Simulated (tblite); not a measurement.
C₉H₈ (charge +1 and doublet state).
Cartesian coordinates in Å at the GFN2-xTB level; atoms count from 1:
```xyz
17
C9H8 angstrom
C      1.0316    2.5297    0.7527
C      0.6101    1.4360    0.4620
C      0.1472    0.1545    0.1209
C      1.0960   -0.8329   -0.1458
C      2.4545   -0.6136   -0.0891
C      3.6580   -0.4551   -0.0483
C     -1.2729   -0.1089    0.0546
C     -2.1507    0.8948    0.3235
C     -1.7581   -1.4699   -0.3074
H      1.3903    3.4865    1.0074
H      0.7817   -1.8336   -0.4154
H      4.7030   -0.3196   -0.0142
H     -3.2145    0.7283    0.2806
H     -1.8211    1.8865    0.5879
H     -2.8437   -1.4945   -0.3118
H     -1.4103   -1.7611   -1.2988
H     -1.4081   -2.2151    0.4070
```

Calculated harmonic vibrations of the isolated species, GFN2-xTB (tblite), most abundant isotopes, no scaling. This tight-binding method is rough: wavenumbers can miss measured ones by several per cent, in bad cases by 10 to 20. One conformer, not necessarily the lowest. Open shells enter through the occupations alone, without spin polarisation, and single modes of such species can be off by tens of per cent.

Harmonic wavenumbers (cm⁻¹): 36.2, 87.2, 99.3, 155.9, 162.1, 221.3, 256.3, 349.1, 381.5, 395.6, 418.7, 444.8, 475.5, 556.6, 592.0, 647.0, 659.1, 678.6, 682.6, 791.5, 795.1, 910.1, 934.6, 999.7, 1002.9, 1081.8, 1106.5, 1248.2, 1347.3, 1359.6, 1381.8, 1433.6, 1448.4, 1461.6, 1542.6, 2154.1, 2191.1, 3006.7, 3016.5, 3054.9, 3075.4, 3102.7, 3139.9, 3337.6, 3353.9.

A = 2594, B = 1221, C = 834.3 MHz; mass 116.063 u (most abundant isotopes); point group Cs, symmetry number 1; spin multiplicity 2.

Problem. Zero-point energy?

Solution. Half the sum of the wavenumbers: 27789 cm⁻¹ = 79.45 kcal/mol.

Problem. Give the ideal-gas entropy at 298.15 K and 1 bar in the rigid-rotor, harmonic-oscillator model (classical rotation).

Solution. Translation 40.19, rotation 29.19, vibration 30.55, spin (R ln 2) 1.38: S = 101.3 cal/(mol K).

Problem. And Cp and H(298.15 K) − H(0)?

Solution. Cp = 40.08 cal/(mol K), of which vibrations give 32.13 (their classical limit is 45 R = 89.4); H(298.15 K) − H(0) = 7.22 kcal/mol without the zero-point energy, 4.85 from vibrations.

Problem. What must be added to the electronic energy to get the Gibbs energy at 298.15 K and 1 bar?

Solution. ZPE + [H(298.15 K) − H(0)] − T·S = 79.45 + 7.22 − 30.21 = 56.46 kcal/mol.

Problem. Which modes carry the vibrational entropy at 298.15 K?

Solution. 36.2 cm⁻¹: 5.46; 87.2 cm⁻¹: 3.72; 99.3 cm⁻¹: 3.47; 155.9 cm⁻¹: 2.60; 162.1 cm⁻¹: 2.53; 221.3 cm⁻¹: 1.95 cal/(mol K); the other 39 give 10.84 together.

Problem. Blend soft modes into free rotors: weight 1/[1 + (100 cm⁻¹/ν̃)⁴] for the oscillator and the rest for a rotor with moment μB/(μ + B), μ = h/(8π²ν), B = 10⁻⁴⁴ kg m². What vibrational entropy results?

Solution. 28.20 cal/(mol K) in place of 30.55, which changes −T·S at 298.15 K by +0.70 kcal/mol.

Hindered rotation and anharmonicity are outside this model. Other conformers, if any are populated, would add a mixing term that is left out.

Time and hardware: the GFN2-xTB harmonic vibrations run behind this (17 atoms in its input) took 1.8 s of wall time on one thread of Intel Xeon at 2.5 GHz. The host was shared with other jobs.
